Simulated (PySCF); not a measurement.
Bonds: Hf1-C2, Hf1-C5, Hf1-C6, Hf1-C7, Hf1-C8, Hf1-Cl14, Hf1-Cl15, Hf1-Cl16, C2-C3, C2-C5, C2-C8, C3-C4, C5-C6, C6-C7, C7-C8. C4 carries H9; C5 carries H10; C6 carries H11; C7 carries H12; C8 carries H13.

No solvent model, a single conformation, fast rotation and ring inversion assumed for equivalent nuclei, scalar relativity only through the core potential. Geometry: PBE0-D3(BJ)/def2-SVP; shielding tensors at B3LYP/pcSseg-1 (def2-TZVP on Hf) (GIAO); PySCF 2.14.0 with density-fitted response routines.

Scale: ¹³C (σ = 179.24 ppm), ¹H (σ = 31.38 ppm) vs TMS; HCl for ³⁵Cl (σ = 930.46 ppm) (reference shieldings calculated alike).

```
         atoms  nucleus  count  δ (ppm)
         C6/C7      ¹³C      2        ?
       H11/H12       ¹H      2        ?
Cl14/Cl15/Cl16     ³⁵Cl      3        ?
            C2      ¹³C      1    113.7
            C3      ¹³C      1     78.0
            C4      ¹³C      1     91.8
         C5/C8      ¹³C      2    125.8
       H10/H13       ¹H      2     6.77
            H9       ¹H      1     3.34
```

Question: Estimate the values marked ?.

Answer: 
- C6/C7: 119.7 ppm, carbon bonded to 2 C, Hf, H
- H11/H12: 6.37 ppm, hydrogen on a carbon bonded to 2 C, Hf
- Cl14/Cl15/Cl16: 396 ppm, chlorine bonded to Hf

Hf is described by an effective core potential, so it has no shielding of its own here; spin–orbit effects on the atoms bonded to it, which can be large, are absent, and the values of these neighbours are rough. Shifts are as computed, not scaled to solution data. Of 1211 compounds with measured shifts, 218 miss one by over three times the rms of a fit or turn the order of signals round; such compounds aren't used in these exercises. The averaged Cl atoms aren't alike in the static structure (σ from 511 to 549 ppm); the average presumes fast exchange among these sites.

The B3LYP/pcSseg-1 Hf:def2-TZVP NMR shielding run behind this (16 atoms in its input) needed 92 s of wall time on one thread of AMD EPYC, with a peak memory of 1.4 GiB. The host was shared with other jobs.
